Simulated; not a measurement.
Reactions of Cl2FGeH3Si, SMILES `F[SiH](Cl)[GeH2][Cl]`.

Gas-phase electronic energies from the program, PBE0-D4/def2-TZVP geometries. CCSD(T)/CBS adds triple-zeta CCSD(T) − MP2 to the extrapolated MP2 energy (def2 sets, frozen cores). This one scheme is used for every species. DFT in def2-TZVPP. B3LYP here is the variant with VWN-RPA as its local correlation; programs differ in this. For Ge, Se outer-core shells are correlated without core-valence functions, which leaves a few kJ/mol of doubt a bond. Scalar relativity is left out up to krypton. Each species was taken in one conformer, which may not be the lowest.

| reaction | CCSD(T)/CBS(def2) (kJ/mol) |
| --- | --- |
| `F[SiH](Cl)[GeH2][Cl]` + `OC(F)(F)F` → `FC(F)(F)[O][GeH2][Cl]` + `F[SiH2]Cl` | -32 |
| `F[SiH](Cl)[GeH2][Cl]` + `C[SiH](S)Cl` → `C[Si@@H](Cl)S[Si@@H](F)Cl` + `[Cl][GeH3]` | ? |
| `F[SiH](Cl)[GeH2][Cl]` + `N[SiH](Cl)Cl` → `[Cl][GeH2][NH][SiH](Cl)Cl` + `F[SiH2]Cl` | -22 |
| `F[SiH](Cl)[GeH2][Cl]` + CH₃OH → `C[O][GeH2][Cl]` + `F[SiH2]Cl` | ? |
| `F[SiH](Cl)[GeH2][Cl]` + H–F → `F[SiH](F)Cl` + `[Cl][GeH3]` | -147 |
| `F[SiH](Cl)[GeH2][Cl]` + H₂ → `Cl[SiH2][GeH2][Cl]` + H–F | 110 |
| `F[SiH](Cl)[GeH2][Cl]` + `C#[C][GeH3]` → `F[SiH](Cl)C#[C][GeH3]` + `[Cl][GeH3]` | -38 |
| `F[SiH](Cl)[GeH2][Cl]` + `[NH2][GeH2][Cl]` → `F[SiH](Cl)[NH][GeH2][Cl]` + `[Cl][GeH3]` | -78 |
| `F[SiH](Cl)[GeH2][Cl]` + H₂Se → `[Cl][GeH2][SeH]` + `F[SiH2]Cl` | ? |

(1) Fill in the missing values. (Estimate.)

Largest T1 diagnostic: 0.012, for `C#[C][GeH3]`.

Results:

(1) The calculation gave: `F[SiH](Cl)[GeH2][Cl]` + `C[SiH](S)Cl` → `C[Si@@H](Cl)S[Si@@H](F)Cl` + `[Cl][GeH3]`: -68.4 kJ/mol; `F[SiH](Cl)[GeH2][Cl]` + CH₃OH → `C[O][GeH2][Cl]` + `F[SiH2]Cl`: -24.7 kJ/mol; `F[SiH](Cl)[GeH2][Cl]` + H₂Se → `[Cl][GeH2][SeH]` + `F[SiH2]Cl`: -52.4 kJ/mol.

Wall times of runs on species here (2 to 12 atoms): PBE0-D4/def2-TZVPP single point (21 runs), 0.05 to 10 s each on 2 to 4 threads, plus one NVIDIA H100 GPU for 4 of the runs; PBE0-D4/def2-TZVP vibrational analysis (17 runs), 0.15 s to 4.3 min each on 2 to 4 threads, plus one NVIDIA H100 GPU for one of the runs. They ran on various AMD EPYC and Arm Neoverse processors (where recorded). Some hosts and some GPUs were shared with other jobs. The program was a development build.
